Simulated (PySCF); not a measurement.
Compound: C3H6FOSi (doublet state).
Structure used (GFN2-xTB), in Å, numbered top down from 1:
```xyz
12
C3H6FOSi angstrom
C     -1.6600   -0.1795   -0.6018
C     -0.9946   -0.3571    0.5255
C      0.0137    0.6056    1.0554
O      1.3109    0.0129    1.0883
Si     2.2814   -0.3843   -0.1243
F      2.3310    0.8584   -1.1731
H     -1.5361    0.7109   -1.1963
H     -2.3643   -0.9062   -0.9690
H     -1.1131   -1.2599    1.1093
H     -0.2112    0.8754    2.0923
H      0.0457    1.5106    0.4415
H      1.8978   -1.4874   -0.9797
```

The hyperfine couplings belong to this conformer and change with its torsions.

As a line formula: `C=CCO[SiH]F` [radical].

Computed, not measured: UKS B3LYP, pcH-1 on C F H O Si, non-relativistic, mean-field spin-orbit, GIAO in PySCF. One conformer (not necessarily the lowest) at the GFN2-xTB geometry, without solvent, vibrations or thermal averaging. Couplings are sensitive to structure, and on GFN2-xTB geometries they can be far from those on DFT ones, by a factor of two or more for some ions and for spin on atoms past the first row. The SCF solution wasn't tested for stability.

Principal values of hyperfine tensors in MHz (contact, dipolar and spin–orbit terms together), for some of the nuclei:

| atom | isotope | A1 | A2 | A3 |
| --- | --- | --- | --- | --- |
| Si5 | 29Si | -991.11 | -775.22 | -771.05 |
| H12 | 1H | 227.45 | 233.86 | 241.77 |
| F6 | 19F | 24.74 | 31.26 | 409.84 |
| C3 | 13C | 18.52 | 18.71 | 28.12 |
| H11 | 1H | -4.87 | -3.24 | 0.86 |
| H10 | 1H | -4.39 | -3.26 | 1.40 |
| C1 | 13C | 1.33 | 1.81 | 2.11 |
| C2 | 13C | -1.31 | -0.72 | -0.38 |

(1) Split each tensor into its isotropic and traceless parts, and turn a_iso into mT with g = 2.0019.

(2) What spin density at the nucleus of H12 lies behind its contact coupling (g_N = 5.58569)?

(3) O4 (17O, g_N = -0.75752) isn't in the table. Its spin density at the nucleus is 0.1809 bohr⁻³. What is its contact coupling?

(4) Name the largest traceless tensor T of the table and describe it.

## Answers

(1) a_iso = (A1 + A2 + A3)/3, Ti = Ai − a_iso; 1 mT corresponds to 28.019 MHz. The tensors hold a spin–orbit part: the run splits a_iso into a_FC + a_SO, and T includes its anisotropic share.

```json
{"atom": "Si5", "a_iso (MHz)": "-845.79", "a_FC": "-846.77", "a_SO": "0.97", "a_iso (mT)": "-30.187", "T1": "-145.32", "T2": "70.57", "T3": "74.74"}
{"atom": "H12", "a_iso (MHz)": "234.36", "a_FC": "234.36", "a_SO": "0.00", "a_iso (mT)": "8.364", "T1": "-6.90", "T2": "-0.50", "T3": "7.41"}
{"atom": "F6", "a_iso (MHz)": "155.28", "a_FC": "153.91", "a_SO": "1.37", "a_iso (mT)": "5.542", "T1": "-130.54", "T2": "-124.02", "T3": "254.56"}
{"atom": "C3", "a_iso (MHz)": "21.78", "a_FC": "21.78", "a_SO": "0.00", "a_iso (mT)": "0.777", "T1": "-3.26", "T2": "-3.07", "T3": "6.34"}
{"atom": "H11", "a_iso (MHz)": "-2.42", "a_FC": "-2.42", "a_SO": "0.00", "a_iso (mT)": "-0.086", "T1": "-2.46", "T2": "-0.82", "T3": "3.28"}
{"atom": "H10", "a_iso (MHz)": "-2.08", "a_FC": "-2.08", "a_SO": "0.00", "a_iso (mT)": "-0.074", "T1": "-2.31", "T2": "-1.18", "T3": "3.48"}
{"atom": "C1", "a_iso (MHz)": "1.75", "a_FC": "1.75", "a_SO": "0.00", "a_iso (mT)": "0.063", "T1": "-0.42", "T2": "0.06", "T3": "0.36"}
{"atom": "C2", "a_iso (MHz)": "-0.80", "a_FC": "-0.80", "a_SO": "0.00", "a_iso (mT)": "-0.029", "T1": "-0.51", "T2": "0.08", "T3": "0.42"}
```

(2) a_FC = 800.24 MHz bohr³ × g_N × ρ(0)/(2S). With a_FC = 234.36 MHz and 2S = 1, ρ(0) = 0.05243 bohr⁻³. In magnitude that is 16.5 % of the 1/π = 0.318 of a free hydrogen atom.

(3) By the same relation, a_FC = -109.7 MHz. Its full tensor has the principal values -119.39, -105.62, -104.13 MHz.

(4) F6: -130.5, -124.0, 254.6 MHz (the dipolar term alone has -131.4, -124.6, 256.0), nearly axial, close to the ratio −1:−1:+2.

Cost: the PySCF run behind this (12 atoms in its input) took 45 s of wall time on one thread of Arm Neoverse V1, with a peak memory of 0.84 GiB. The host was shared with other jobs, which can slow a run.
